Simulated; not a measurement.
A set of 12 reactions (isomerisation), with CCSD(T)/CBS values in kJ/mol:

```json
{"reaction": "`CC(C)(C)F` → `CC(C)CF`", "ΔE": "32.5"}
{"reaction": "`BCCCl` → `CB(C)Cl`", "ΔE": "-220.8"}
{"reaction": "`[CH3][Sb]([CH3])[SH]` → `C[CH](S)[SbH2]`", "ΔE": "143.0"}
{"reaction": "`FC([SiH3])CBr` → `C[Si](C)(F)Br`", "ΔE": "-462.6"}
{"reaction": "`[SiH3]B1CN1` → `[SiH3]C1BN1`", "ΔE": "3.6"}
{"reaction": "`BC[NH][GeH3]` → `B[CH2][GeH2][NH2]`", "ΔE": "-106.9"}
{"reaction": "`CO[SiH](N)[SiH3]` → `C[SiH2]O[SiH2]N`", "ΔE": "-217.5"}
{"reaction": "`CB(N)[SiH2]Cl` → `NBC[SiH2]Cl`", "ΔE": "-31.3"}
{"reaction": "`O=CN[SiH3]` → `OC1N[SiH2]1`", "ΔE": "188.8"}
{"reaction": "`[CH2]1C[SiH2][AlH]1` → `C[CH]1[AlH][SiH2]1`", "ΔE": "73.8"}
{"reaction": "`OB[SiH](O)F` → `BO[SiH](O)F`", "ΔE": "-140.8"}
{"reaction": "`CC1OC[Se]1` → `C[Se]C(C)=O`", "ΔE": "-105.2"}
```

Computed with an electronic-structure code on PBE0-D4/def2-TZVP structures; ΔE is electronic, products minus reactants. CBS: MP2 limit from def2 TZ/QZ plus the TZ coupled-cluster correction, frozen cores. Functionals use def2-TZVPP. Elements past krypton have def2 core potentials. For Br, Ge, Sb, Se outer-core shells are correlated without core-valence functions, which leaves a few kJ/mol of doubt a bond. Scalar relativity is left out up to krypton. One conformer a species, not always the lowest.

(1) Give the mean, mean absolute and largest difference (level minus CCSD(T)/CBS, kJ/mol) for: PBE-D4, r2SCAN-D4, PBE0-D4, ωB97X-V, ωB97M-V, B2PLYP, PBE, r2SCAN, HF/def2-TZVPP, MP2/def2-TZVPP, SCS-MP2/def2-TZVPP, CCSD/def2-TZVPP, CCSD(T)/def2-TZVPP, CCSD/CBS(def2). (Best estimate.)

The largest T1 diagnostic in the set is 0.015, for `O=CN[SiH3]` (customary mark 0.02).

CCSD(T)/CBS is a level of theory with its own doubt, and the functionals carry their triple-zeta basis error, so these figures describe this set and don't rank the functionals.

Results:

(1) The program gave:
```
             level  mean  mean absolute  largest
            PBE-D4   6.6           13.2     32.1
         r2SCAN-D4  -0.4            5.9    -19.3
           PBE0-D4   4.0            7.6     20.1
           ωB97X-V   3.7            5.5     14.7
           ωB97M-V  -0.3            2.7      7.7
            B2PLYP   0.4            4.3    -14.3
               PBE   6.9           13.5     30.0
            r2SCAN  -0.3            5.9    -19.3
     HF/def2-TZVPP   0.1           10.1     44.4
    MP2/def2-TZVPP  -4.0            4.9    -10.6
SCS-MP2/def2-TZVPP  -1.2            4.8     12.2
   CCSD/def2-TZVPP   0.4            3.2    -10.0
CCSD(T)/def2-TZVPP   0.8            3.1     10.7
    CCSD/CBS(def2)  -0.4            1.6     -3.8
```

Wall times of runs on species here (9 to 14 atoms): PBE-D4/def2-TZVPP single point (24 runs), 1.8 to 4.3 s each on 2 to 4 threads, plus one NVIDIA H100 GPU for one of the runs; wB97X-V/def2-TZVPP single point (24 runs), 3.8 to 15 s each on 2 to 4 threads, plus one NVIDIA H100 GPU for one of the runs; wB97M-V/def2-TZVPP single point (24 runs), 4.9 to 20 s each on 2 to 4 threads, plus one NVIDIA H100 GPU for one of the runs; CCSD(T)/def2-TZVPP single point (24 runs), 3.6 s to 12 min each on 2 to 4 threads, plus one NVIDIA H100 GPU for 3 of the runs. They ran on various AMD EPYC and Arm Neoverse processors. The hosts and some GPUs were shared, and the program was a development build.
